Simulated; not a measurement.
Polarisability of the actinium ion Ac2+, [Rn] 7s1, at imaginary frequency. Calculated with a radial shooting solver on a logarithmic mesh with Libxc functionals: scalar-relativistic Kohn-Sham, PBE, spin-polarised, spherical densities, finite nucleus; open shells are filled with parallel spins first (spin-orbit coupling, left out, can overturn this in heavy ions); Fermi nuclear charge, rms radius 5.6697 fm. Response by self-consistent Sternheimer equations with the Hartree and adiabatic LDA kernel, the relativistic mass of each level held fixed and spin-orbit coupling left out.

w (hartree)  alpha1(iw) (bohr^3)  alpha2(iw) (bohr^5)
0.00266                    52.07                 5738
0.0143                     51.78                 2507
0.0360                     50.19                801.6
0.0697                     45.78                426.4
0.118                      37.89                313.7
0.186                      28.44                251.2
0.280                      20.27                194.8
0.413                      14.38                140.5
0.605                      10.20                94.08
0.892                      6.961                58.63
1.35                       4.382                33.51
2.12                       2.478                16.91
3.59                       1.217                7.083
6.94                      0.4592                2.219
17.5                      0.1062               0.3941

Static values: alpha1 = 52.08 bohr^3 (7.718 angstrom^3; uncoupled 73.34), alpha2 = 6041 bohr^5, alpha3 = 10730 bohr^7. C6 = 481.4, C8 = 41060, triple-dipole C9 = 16580 atomic units. One-pole (London) frequency 4 C6 / (3 alpha1^2) = 0.237 hartree, against 0.551 for minus the highest occupied eigenvalue.

Time and hardware: the calculation behind this took 3.8 s of wall time on one thread (processor not recorded).
